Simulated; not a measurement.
Saddle point of C2H9NSi, singlet (C₂H₉NSi (CN[SiH2]C) → CH₅NSi ([CH3][N][SiH2]) + CH₄; bonds formed: C2–H5; bonds broken: Si1–C2, N3–H5), PBE0-D4/def2-TZVP structure:

```
13
angstrom
Si -0.2672 0.1731 0.9755
C 0.1644 1.9067 -0.1468
N 0.0629 -0.7895 -0.2819
C 0.0820 -2.1584 -0.6849
H 0.2749 0.6986 -0.5598
H 0.6622 0.5025 2.1037
H -1.6450 0.4353 1.5075
H -0.2569 2.2547 -1.0934
H -0.5117 2.3290 0.6145
H 1.1651 2.3000 0.0157
H 0.2385 -2.2319 -1.7674
H -0.8588 -2.6849 -0.4696
H 0.8896 -2.7353 -0.2134
```

Energies are electronic, without zero-point energy. Barriers and step energies count from the start structure reached by relaxing down the imaginary mode; all methods use the PBE0-D4 structures, on which another method's saddle can fall below an end. Basis: def2-TZVPP, with def2-QZVPP for the basis limit; cores frozen in the correlated methods. B3LYP uses VWN-RPA correlation. Extrapolation: Hartree–Fock as exp(−7.88 √X), correlation as X^−2.97.

```tsv
method	barrier (eV)	step energy (eV)
SPW92	3.127	2.264
PBE-D4	3.271	1.983
BLYP-D4	3.398	1.787
r2SCAN-D4	3.470	2.127
B97M-V	?	2.098
PBE0-D4	3.530	2.239
B3LYP-D4	?	2.020
r2SCAN0-D4	3.642	2.309
BHLYP-D4	3.896	2.284
CAM-B3LYP-D4	3.712	2.188
wB97X-V	3.733	2.295
wB97M-V	3.658	2.215
B2PLYP	3.631	2.033
PBE-QIDH	3.671	2.326
RPA on PBE	3.676	2.019
HF	?	2.362
MP2	3.601	2.130
CCSD	3.833	2.202
CCSD(T)	3.704	2.124
```

(1) Fill in the withheld barriers. (To be estimated.)

The T1 diagnostic stays at or below 0.015. The restricted Hartree–Fock reference is unstable towards an unrestricted one at one or more of these structures.

## Answers

(1) Computed: B3LYP-D4 3.600; HF 4.352; B97M-V 3.592 eV. Each is the energy of the saddle less that of the start structure, by the same method.

For comparison, the barrier by CCSD(T) at an estimated basis limit (MP2 extrapolated from triple and quadruple zeta, plus CCSD(T) − MP2 in triple zeta) is 3.666 eV.

Labels in which every atom is bracketed show which atoms are joined, not bond orders.

For scale, one of the runs: CCSD(T)/def2-TZVPP, 261 basis functions, launched by `dft run in.yaml --threads 4 --pin off --events-out ev --progress --plain --max-ram 9574MiB`. The run took 3.8 min on 4 CPU threads of an AMD EPYC (shared host), with 6.1 GiB of host memory at its peak.
